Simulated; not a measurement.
Species: CH3BO, net charge 1, doublet state. 
Coordinates optimised at B3LYP-D3(BJ)/def2-TZVP:
```xyz
6

B     -1.1484    -0.2071    -0.5707
H     -2.1131    -0.0085     0.2978
H     -1.9891     0.7400    -0.2234
H     -1.3505    -0.8443    -1.5339
O      1.2399     0.1355     0.4896
C      0.2126     0.0108     0.0661
```
Charge +1, spin multiplicity 2.

Parts of the frozen-core correlation energy in 6-31G* (hartree). Frozen orbitals: 3; correlated occupied orbitals by spin: 8 and 7; virtual: 40 and 41. UHF or UKS for open shells. Spin-orbit coupling is left out. No relativistic terms.

```tsv
term	value
reference (HF)	-138.77239
MP2 opposite-spin	?
MP2 same-spin	-0.09502
CCSD correlation	?
(T)	?
T1 diagnostic	0.019
largest doubles amplitude	0.075
<S^2> of the reference	0.772
```

### Question
What belongs in the gaps?

### Answer

- MP2 opposite-spin, value: -0.27619
- CCSD correlation, value: -0.39041
- (T), value: -0.01420
